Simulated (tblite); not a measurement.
Parent: `[F:1]/[CH:2]=[C:3](/[F:4])[CH2:5][SiH3:6]` with C2–C3–C5–Si6 101°, C3H6F2Si.

Computed geometry: GFN2-xTB, gas phase. One conformer each, not checked by frequencies here.

```
coordinate of the parent    value
                   F1–C2  1.347 Å
                   C2=C3  1.326 Å
                   C3–F4  1.354 Å
                   C3–C5  1.476 Å
                  C5–Si6  1.922 Å
                F1–C2–C3   120.6°
                C2–C3–F4   116.7°
                C2–C3–C5   128.4°
                F4–C3–C5   114.9°
               C3–C5–Si6   110.9°
```

**Question.** How does the shared frame change in `[CH2:1]=[CH:2][C@@H:3]([SiH3:4])/[C:5]([F:6])=[CH:7]\[F:8]` with C1–C2–C3–Si4 100°, C2–C3–C5–F6 -53°, C5H8F2Si? Atoms pair as F1 = F8, C2 = C7, C3 = C5, F4 = F6, C5 = C3, Si6 = Si4 (parent first).

**Answer.** 
```
   parent   relative  value in the relative  change
    F1–C2      F8–C7                1.346 Å  -0.001
    C2=C3      C7=C5                1.326 Å   0.000
    C3–F4      C5–F6                1.354 Å   0.000
    C3–C5      C5–C3                1.481 Å  +0.005
   C5–Si6     C3–Si4                1.935 Å  +0.013
 F1–C2–C3   F8–C7–C5                 120.9°    +0.3
 C2–C3–F4   C7–C5–F6                 116.7°     0.0
 C2–C3–C5   C7–C5–C3                 128.0°    -0.4
 F4–C3–C5   F6–C5–C3                 115.4°    +0.5
C3–C5–Si6  C5–C3–Si4                 109.2°    -1.7
```

Of the parent's bonds, C5–Si6 changes most (+0.013 Å). Bonds of the relative outside the shared frame: C1=C2 1.320, C2–C3 1.493 Å. Point group C1 → C1.

**Question.** How does the shared frame change in `[N:1]#[C:2][CH2:3][C@@H:4]([SiH3:5])/[C:6]([F:7])=[CH:8]\[F:9]` with C2–C3–C4–Si5 64°, C3–C4–C6–F7 -52°, C5H7F2NSi? Atoms pair as F1 = F9, C2 = C8, C3 = C6, F4 = F7, C5 = C4, Si6 = Si5 (parent first).

**Answer.** 
```json
{"parent": "F1–C2", "relative": "F9–C8", "value in the relative": "1.343 Å", "change": "-0.004"}
{"parent": "C2=C3", "relative": "C8=C6", "value in the relative": "1.326 Å", "change": "0.000"}
{"parent": "C3–F4", "relative": "C6–F7", "value in the relative": "1.355 Å", "change": "+0.001"}
{"parent": "C3–C5", "relative": "C6–C4", "value in the relative": "1.483 Å", "change": "+0.007"}
{"parent": "C5–Si6", "relative": "C4–Si5", "value in the relative": "1.933 Å", "change": "+0.011"}
{"parent": "F1–C2–C3", "relative": "F9–C8–C6", "value in the relative": "120.8°", "change": "+0.2"}
{"parent": "C2–C3–F4", "relative": "C8–C6–F7", "value in the relative": "116.8°", "change": "+0.1"}
{"parent": "C2–C3–C5", "relative": "C8–C6–C4", "value in the relative": "128.3°", "change": "-0.1"}
{"parent": "F4–C3–C5", "relative": "F7–C6–C4", "value in the relative": "114.8°", "change": "-0.1"}
{"parent": "C3–C5–Si6", "relative": "C6–C4–Si5", "value in the relative": "109.2°", "change": "-1.7"}
```

Of the parent's bonds, C5–Si6 changes most (+0.011 Å). Bonds of the relative outside the shared frame: N1≡C2 1.143, C2–C3 1.438, C3–C4 1.539 Å. Point group C1 → C1.

**Question.** How does the shared frame change in `[CH3:1][CH:2]([CH3:3])[O:4][C@@H:5]([SiH3:6])/[C:7]([F:8])=[CH:9]/[F:10]` with C1–C2–O4–C5 -168°, C2–O4–C5–Si6 145°, O4–C5–C7–F8 162°, C6H12F2OSi? Atoms pair as F1 = F10, C2 = C9, C3 = C7, F4 = F8, C5 = C5, Si6 = Si6 (parent first).

**Answer.** 
```csv
parent,relative,value in the relative,change
F1–C2,F10–C9,1.344 Å,-0.003
C2=C3,C9=C7,1.325 Å,-0.001
C3–F4,C7–F8,1.352 Å,-0.002
C3–C5,C7–C5,1.488 Å,+0.012
C5–Si6,C5–Si6,1.929 Å,+0.007
F1–C2–C3,F10–C9–C7,123.8°,+3.2
C2–C3–F4,C9–C7–F8,121.4°,+4.7
C2–C3–C5,C9–C7–C5,125.1°,-3.3
F4–C3–C5,F8–C7–C5,113.3°,-1.6
C3–C5–Si6,C7–C5–Si6,111.7°,+0.8
```

Of the parent's bonds, C3–C5 changes most (+0.012 Å). Bonds of the relative outside the shared frame: C1–C2 1.525, C2–C3 1.529, C2–O4 1.423, O4–C5 1.412 Å. Point group C1 → C1.

**Question.** How does the shared frame change in `[CH3:1][C:2]#[C:3][C@@H:4]([SiH3:5])/[C:6]([F:7])=[CH:8]\[F:9]` with C3–C4–C6–F7 146°, C6H8F2Si? Atoms pair as F1 = F9, C2 = C8, C3 = C6, F4 = F7, C5 = C4, Si6 = Si5 (parent first).

**Answer.** 
```csv
parent,relative,value in the relative,change
F1–C2,F9–C8,1.344 Å,-0.003
C2=C3,C8=C6,1.327 Å,+0.001
C3–F4,C6–F7,1.356 Å,+0.002
C3–C5,C6–C4,1.484 Å,+0.008
C5–Si6,C4–Si5,1.935 Å,+0.013
F1–C2–C3,F9–C8–C6,122.0°,+1.4
C2–C3–F4,C8–C6–F7,116.2°,-0.5
C2–C3–C5,C8–C6–C4,129.6°,+1.2
F4–C3–C5,F7–C6–C4,114.0°,-0.9
C3–C5–Si6,C6–C4–Si5,109.2°,-1.7
```

Of the parent's bonds, C5–Si6 changes most (+0.013 Å). Bonds of the relative outside the shared frame: C1–C2 1.446, C2≡C3 1.199, C3–C4 1.446 Å. Point group C1 → C1.

**Question.** How does the shared frame change in `[F:1]/[CH:2]=[C:3](/[F:4])[C@H:5]([SiH3:6])[O:7][SiH3:8]` with C2–C3–C5–Si6 80°, C3–C5–O7–Si8 -67°, C3H8F2OSi2? Atoms pair as F1 = F1, C2 = C2, C3 = C3, F4 = F4, C5 = C5, Si6 = Si6 (parent first).

**Answer.** 
| parent | relative | value in the relative | change |
| --- | --- | --- | --- |
| F1–C2 | F1–C2 | 1.340 Å | -0.007 |
| C2=C3 | C2=C3 | 1.327 Å | +0.001 |
| C3–F4 | C3–F4 | 1.355 Å | +0.001 |
| C3–C5 | C3–C5 | 1.482 Å | +0.006 |
| C5–Si6 | C5–Si6 | 1.927 Å | +0.005 |
| F1–C2–C3 | F1–C2–C3 | 122.0° | +1.4 |
| C2–C3–F4 | C2–C3–F4 | 116.6° | -0.1 |
| C2–C3–C5 | C2–C3–C5 | 129.5° | +1.1 |
| F4–C3–C5 | F4–C3–C5 | 113.9° | -1.0 |
| C3–C5–Si6 | C3–C5–Si6 | 112.4° | +1.5 |

Of the parent's bonds, F1–C2 and C3–C5 change most and about equally (-0.007 to +0.006 Å). Bonds of the relative outside the shared frame: C5–O7 1.405, O7–Si8 1.627 Å. Point group C1 → C1.

Timing: 6 timed runs behind this (GFN2-xTB geometry optimisation; inputs of 12 to 22 atoms) took 0.4 to 2.4 s of wall time each (median 1.1 s), on one thread of Arm Neoverse N1 or Arm Neoverse V2. The hosts were shared with other jobs.
